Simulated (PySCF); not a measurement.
2,6-dimethylpyridinium, C7H10N (charge +1).
Structure used (PBE0-D3(BJ)/def2-SVP), in Å, numbered top down from 1:
```
atom  x, y, z in Å
C1    -2.0676   -1.4868    0.5381
C2    -0.9099   -0.5759    0.3272
C3    -1.0260    0.7741    0.0224
C4     0.1242    1.5396   -0.1548
C5     1.3854    0.9614   -0.0275
C6     1.4917   -0.3890    0.2780
C7     2.7837   -1.1092    0.4408
N8     0.3403   -1.0814    0.4381
H9    -2.7159   -1.4906   -0.3511
H10   -2.6769   -1.1374    1.3855
H11   -1.7551   -2.5202    0.7416
H12   -2.0190    1.2157   -0.0748
H13    0.0371    2.6020   -0.3949
H14    2.2934    1.5507   -0.1638
H15    2.6429   -2.1781    0.6512
H16    3.3905   -1.0132   -0.4721
H17    3.3631   -0.6682    1.2664
H18    0.4224   -2.0725    0.6617
```

The closed-shell ground state was solved at several levels (PySCF, density fitting, gas phase, non-relativistic).

```csv
level,basis functions,total energy (Eh),HOMO (eV),LUMO (eV),gap (eV)
B3LYP/pcJ-1,316,-327.3229,-12.10,-6.49,5.61
PBE0/def2-SVPD,240,-326.6983,-12.26,-6.31,5.95
```

Q: Estimate the row for PBE0/pcSseg-1, a basis of 186 functions; the other rows only guide the guess.

A: Total energy -326.8699 Eh, HOMO -12.32 eV, LUMO -6.32 eV, gap 6.00 eV.

Q: Over all these levels, which gives the widest orbital gap and which the narrowest?

A: PBE0/pcSseg-1 (global hybrid, 25 % exact exchange) has the widest, 6.00 eV, and B3LYP/pcJ-1 (global hybrid, 20 % exact exchange) the narrowest, 5.61 eV. Functional and basis both differ between the two, so the spread mixes both effects.

Wall times with 18 atoms in the input: PBE0/pcSseg-1 NMR shielding, 24 s; B3LYP/pcJ-1 indirect spin-spin coupling, 94 s; TDDFT PBE0/def2-SVPD, 1.8 min. They ran on one thread of Arm Neoverse V1. The times give a sense of scale, and aren't a controlled comparison. The hosts were shared, so the times are rough.
